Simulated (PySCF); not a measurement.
The numbers below are computed, except where a source is named.
CH7GeO2Si

CH7GeO2Si is a small molecule (built as: C site whose three back bonds go to SiH3, GeH3, OH; end group O), neutral, doublet. The structure, one conformer, was relaxed in the gas phase by PBE0-D3(BJ)/def2-SVP. No frequency run checks that it is a minimum.

SMILES: [O][C](O)([SiH3])[GeH3]

```xyz
12

C     0.247   -0.657    0.169
Si    1.417    0.901   -0.001
Ge   -1.679    0.114    0.098
O     0.382   -1.423   -1.002
O     0.378   -1.235    1.291
H     1.111    1.830    1.123
H     1.180    1.578   -1.308
H     2.818    0.401    0.084
H    -1.892    0.818   -1.252
H    -2.590   -1.112    0.239
H    -1.849    1.089    1.272
H     0.513   -2.334   -0.696
```
Atom numbers follow the order of the file, from 1.

EPR values by unrestricted B3LYP, IGLO-III on C O Si, def2-TZVP-core on Ge, pcH-1 on H (-core: s and p functions uncontracted, three tight s functions added).

Predict g and the largest hyperfine couplings. Where does the spin sit?

g = 2.0026, 2.0076, 2.0104. The spin sits on O5 (48 %, bonded to 1 C) by Mulliken populations.
```json
{"atom": "Si2", "isotope": "29Si", "isotropic (MHz)": "-181.8", "dipolar, principal values (MHz)": "-40.4, 19.7, 20.6"}
{"atom": "O5", "isotope": "17O", "isotropic (MHz)": "-34.1", "dipolar, principal values (MHz)": "-148.6, 73.1, 75.5"}
{"atom": "Ge3", "isotope": "73Ge", "isotropic (MHz)": "-99.0", "dipolar, principal values (MHz)": "-24.9, 12.3, 12.6"}
{"atom": "C1", "isotope": "13C", "isotropic (MHz)": "-32.5", "dipolar, principal values (MHz)": "-16.5, -8.7, 25.2"}
{"atom": "H9", "isotope": "1H", "isotropic (MHz)": "31.8", "dipolar, principal values (MHz)": "-3.5, -0.1, 3.6"}
{"atom": "O4", "isotope": "17O", "isotropic (MHz)": "-3.5", "dipolar, principal values (MHz)": "-25.6, 12.2, 13.5"}
```

How do the isotropic couplings move with BHandHLYP?

Si2 -181.8 to -176.3 MHz, O5 -34.1 to -62.9 MHz, Ge3 -99.0 to -95.2 MHz, C1 -32.5 to -49.5 MHz.

Hyperfine couplings lack scalar relativity, which matters from Cu on.

Cost: two timed runs behind this (inputs of 12 atoms) took 3.4 min of wall time each, on one thread of Arm Neoverse V1. The hosts were shared, so the times are rough.
